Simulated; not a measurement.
Family: metal phthalocyanines. Isolated molecules, 0 K electronic values unless said otherwise. Each species was relaxed from one start; no search for lower structures was made at this level. Multiplicities of some members were assumed. In the def2 sets, heavy atoms carry core potentials.

These are PBE-D3(BJ)/def2-SVP values and carry that method's errors. All candidates: neutral, multiplicity 1.

```yaml
vertical ionisation energy (Delta-SCF): 6.34 eV
dipole_moment: 0.00 D
vertical electron affinity (Delta-SCF): 1.97 eV
```

Problem. Which member has these values?
A) Zn phthalocyanine
B) titanyl phthalocyanine
C) chloroaluminium phthalocyanine
D) hexadecafluoro Zn phthalocyanine

Solution. A, Zn phthalocyanine. The others give hexadecafluoro Zn phthalocyanine: 6.79 eV, 0.00 D, 2.63 eV; chloroaluminium phthalocyanine: 6.47 eV, 2.95 D, 2.18 eV; titanyl phthalocyanine: 6.49 eV, 2.83 D, 2.17 eV
